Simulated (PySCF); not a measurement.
This PySCF input asks for the NMR shieldings of `C=CC[P@+]([BH3-])(C)C=C`, C₆H₁₄BP; the geometry comes from GFN2-xTB.

```python
import basis_set_exchange as bse
import numpy as np
from pyscf import gto, dft
from pyscf.prop import nmr

atoms = """
B    -1.853911   -1.588064    1.204359
P    -0.645573   -0.372418    0.329889
C    -0.617731   -0.446514   -1.500985
C    -0.861746    1.377867    0.723934
C    -1.310612    2.315190   -0.095943
C     1.137960   -0.629623    0.777429
C     2.042562    0.316961    0.071573
C     2.839493   -0.023394   -0.925982
H    -1.702300   -1.399628    2.371372
H    -1.493584   -2.666968    0.844051
H    -2.937995   -1.290057    0.809868
H    -1.623769   -0.261586   -1.872895
H     0.082304    0.272683   -1.923036
H    -0.326634   -1.455356   -1.790060
H    -0.672962    1.602508    1.768556
H    -1.474662    3.328471    0.235351
H    -1.531985    2.114448   -1.130850
H     1.373069   -1.668923    0.535284
H     1.201092   -0.504515    1.862152
H     1.996899    1.345451    0.407206
H     2.901316   -1.040547   -1.276938
H     3.468358    0.693400   -1.425184
"""
names = dict.fromkeys(["B", "P", "C", "H"], "pcSseg-1")
basis = {el: gto.basis.parse(bse.get_basis(n, elements=[el], fmt="nwchem")) for el, n in names.items()}
mol = gto.M(atom=atoms, basis=basis, charge=0, verbose=0)
mf = dft.RKS(mol, xc="PBE0")
mf.grids.level = 2
mf.grids.alignment = dft.numint.BLKSIZE   # the property module wants whole blocks of grid points
mf.conv_tol = 1e-9
mf.kernel()

calc = nmr.RKS(mf)   # GIAO
C = mf.mo_coeff
Co = C[:, mf.mo_occ > 0]
resp = mf.gen_response(singlet=True, hermi=2)
def vind(x):   # induced exchange potential for any number of trial vectors
    d = np.einsum("pi,xij,qj->xpq", C, 2 * x.reshape(-1, C.shape[1], Co.shape[1]), Co, optimize=True)
    return np.einsum("xpq,pi,qj->xij", resp(d - d.transpose(0, 2, 1)), C, Co, optimize=True).ravel()
mo1, _ = nmr.rhf.solve_mo1(calc, with_cphf=vind)
sigma = calc.kernel(mo1)
for i, s in enumerate(sigma):   # ppm
    w = np.linalg.eigvalsh((s + s.T) / 2)
    print("%2d %-2s iso %8.1f  s11 %8.1f  s22 %8.1f  s33 %8.1f" % (i, mol.atom_pure_symbol(i), w.mean(), *w))
```

Question: What does it print?

Answer: 
```
 0 B  iso    147.3  s11    140.4  s22    144.2  s33    157.3
 1 P  iso    321.9  s11    273.3  s22    332.4  s33    360.1
 2 C  iso    178.5  s11    172.3  s22    176.3  s33    186.9
 3 C  iso     43.7  s11    -68.7  s22     41.9  s33    157.7
 4 C  iso     50.6  s11    -70.8  s22     50.5  s33    172.0
 5 C  iso    149.1  s11    135.3  s22    147.6  s33    164.4
 6 C  iso     46.6  s11    -74.4  s22     50.4  s33    163.9
 7 C  iso     61.4  s11    -52.5  s22     78.6  s33    158.0
 8 H  iso     30.8  s11     27.4  s22     29.4  s33     35.7
 9 H  iso     31.0  s11     27.6  s22     29.5  s33     36.0
10 H  iso     31.0  s11     27.4  s22     29.5  s33     36.1
11 H  iso     30.4  s11     26.4  s22     27.3  s33     37.4
12 H  iso     30.2  s11     25.6  s22     29.1  s33     36.0
13 H  iso     30.8  s11     26.9  s22     27.8  s33     37.7
14 H  iso     25.2  s11     22.8  s22     24.5  s33     28.5
15 H  iso     25.4  s11     22.2  s22     24.6  s33     29.4
16 H  iso     25.9  s11     21.6  s22     24.5  s33     31.6
17 H  iso     29.5  s11     25.6  s22     28.5  s33     34.4
18 H  iso     29.0  s11     24.9  s22     27.8  s33     34.2
19 H  iso     25.8  s11     22.9  s22     25.0  s33     29.6
20 H  iso     26.4  s11     22.0  s22     25.7  s33     31.4
21 H  iso     26.2  s11     22.9  s22     25.4  s33     30.5
```

These numbers come from an equivalent density-fitted implementation of the same equations, which agrees with the script to about 0.01 ppm for H and up to a few tenths of a ppm for heavy atoms, so last digits may differ.

Size and cost of the density-fitted run: 213 basis functions, 90 s wall time on 1 thread of an Arm Neoverse N1, shared host.
